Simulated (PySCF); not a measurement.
## Finite-field polarisability of O⁻ (oxygen, charge -1)

[He] 2s2 2p5, 2P determinant. Calculation: PySCF 2.14, in aug-cc-pVDZ (4s3p2d, 23 functions); no relativity, point nucleus. Frozen: 1s2. Energy changes in a uniform field (μhartree):

| axis | F (au) | HF | MP2 | CCSD | CCSD(T) |
| --- | --- | --- | --- | --- | --- |
| x | 0.0056 | -101.234 | -114.447 | -113.400 | -115.192 |
| x | 0.0112 | -405.182 | -458.169 | -453.976 | -461.168 |
| y | 0.0042 | -97.986 | -114.331 | -115.529 | -119.312 |
| y | 0.0084 | -392.448 | -457.475 | -462.555 | -477.645 |

By symmetry the remaining axis equals y.

(1) Derive α along x at CCSD(T) from the two fields.

(2) And the mean polarisability at each level?

The polarisability of an anion needs two sets of diffuse s and p functions; this basis lacks them, so these values show the method and not the converged property.

A double-zeta set is small for polarisabilities.

Answers

(1) With ΔE = −αF²/2 − γF⁴/24, α = −(16 ΔE(F) − ΔE(2F))/(6F²) = 7.344 bohr³.

(2) The components xx, yy, zz at CCSD(T) are 7.344, 13.52, 13.52, the third axis being equal by symmetry to one of the two computed. Means: HF 9.555, MP2 11.07, CCSD 11.14, CCSD(T) 11.46 bohr³.
